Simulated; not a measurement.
Reactions of C2H7BrSi, SMILES `C[SiH2]CBr`.

Gas-phase electronic energies from the program, PBE0-D4/def2-TZVP geometries. CBS: MP2 limit from def2 TZ/QZ plus the TZ coupled-cluster correction, frozen cores. This one scheme is used for every species. Functionals use def2-TZVPP. For As, Br, Ga, Ge outer-core shells are correlated without core-valence functions, which leaves a few kJ/mol of doubt a bond. Scalar relativity is left out up to krypton. Each species was taken in one conformer, which may not be the lowest. Close contacts that the SMILES don't draw, and that count in the energies: Br···B 2.32 Å in `BCBr`.

```tsv
reaction	ωB97X-V (kcal/mol)	MP2/CBS(def2) (kcal/mol)	r2SCAN-D4 (kcal/mol)	PBE-D4 (kcal/mol)
`C[SiH2]CBr` + `N=[CH][GaH][NH2]` → `N=C[SiH2]CBr` + `[CH3][GaH][NH2]`	1.6	0.9	1.8	1.6
`C[SiH2]CBr` + `C[SiH2]O` → `C[SiH2]C[SiH2]O` + `CBr`	-1.8	-1.4	-1.7	-1.7
`C[SiH2]CBr` + `NBCF` → `FC[SiH2]CBr` + `CBN`	6.0	6.3	6.2	5.6
`C[SiH2]CBr` + HBr → `BrCBr` + `C[SiH3]`	15.8	16.3	16.0	14.7
`C[SiH2]CBr` + `[SiH3][AsH2]` → `C[SiH2][SiH2][AsH2]` + `CBr`	-1.8	-0.3	-2.8	-4.7
`C[SiH2]CBr` + `C[SiH2][GeH2][OH]` → `O[SiH2]CBr` + `C[SiH2][GeH2][CH3]`	-13.3	-15.5	-13.5	-12.3
`C[SiH2]CBr` + `BO[SiH](O)[SiH3]` → `B[SiH2]CBr` + `CO[SiH](O)[SiH3]`	61.0	65.9	62.5	59.8
`C[SiH2]CBr` + `O=CO[SiH2]F` → `C[SiH2]O[SiH2]F` + `O=CCBr`	-18.1	-20.3	-17.5	-15.4
`C[SiH2]CBr` + `BCBC` → `CBC[SiH2]C` + `BCBr`	-3.3	-5.1	-5.4	-6.1
`C[SiH2]CBr` + `BO` → `BOC[SiH2]C` + HBr	10.0	13.6	10.4	10.2
```

Give the CCSD(T)/CBS values in the same order. (An estimate is asked.)

The program gave: 1.2, -1.4, 6.1, 16.5, -1.4, -14.9, 62.9, -20.1, -4.6, 11.7 kcal/mol.

Largest T1 diagnostic: 0.015, for `O=CO[SiH2]F`.

Wall times of runs on species here (2 to 16 atoms): PBE-D4/def2-TZVPP single point (29 runs), 0.55 to 7.5 s each on 2 to 4 threads, plus one NVIDIA H100 GPU for 2 of the runs; PBE0-D4/def2-TZVP vibrational analysis (21 runs), 3.5 s to 5.6 min each on 2 to 4 threads, plus one NVIDIA H100 GPU for one of the runs. They ran on various AMD EPYC, Arm Neoverse and Intel Xeon processors (where recorded). Some hosts and some GPUs were shared with other jobs. The program was a development build.
